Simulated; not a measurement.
Consider the hydrogenolysis of a C–C bond: `N=CC(F)([SiH3])S` + H₂ → `FC([SiH3])S` + `C=N`.

Isolated molecules relaxed with PBE0-D4/def2-TZVP; ΔE leaves out vibrations. CCSD(T)/CBS adds triple-zeta CCSD(T) − MP2 to the extrapolated MP2 energy (def2 sets, frozen cores). This one scheme is used for every species. One conformer a species, not always the lowest.

```tsv
level	ΔE (kcal/mol)
HF/def2-TZVPP	-14.7
HF/def2-QZVPP	-14.8
MP2/def2-QZVPP	-4.8
CCSD/CBS(def2)	-8.5
```

**Question.** What does CCSD(T)/CBS give? (An estimate is asked.)

**Answer.** The program gave: -6.7 kcal/mol. The listed levels differ from it by -8.0, -8.1, 1.9, -1.8 kcal/mol.

Largest T1 diagnostic among the species: 0.013.

In def2-TZVPP, CCSD(T) changes the Hartree–Fock value by +7.9 kcal/mol (the triples alone add +1.8 kcal/mol) and MP2 changes it by +9.9 kcal/mol. The D4 term adds +3.7 kcal/mol with B3LYP and +2.0 kcal/mol with PBE0; it sums over pairs of atoms, weighted by their polarisabilities, and B3LYP, whose exchange is more repulsive, gets the larger term.

B3LYP here is the variant with VWN-RPA as its local correlation; programs differ in this.

CCSD(T)/CBS has its own doubt, a few kJ/mol and more with outer-core shells, so smaller differences from it don't rank the levels.

Wall-clock times of runs on species here: PBE0-D4/def2-TZVP relaxation (4 runs), 0.15 to 35 s each. They ran on 2 threads of AMD EPYC 7R13 or Arm Neoverse V1 (where recorded), plus one NVIDIA H100 GPU for one of the runs. Some shared hosts and GPUs; development build.
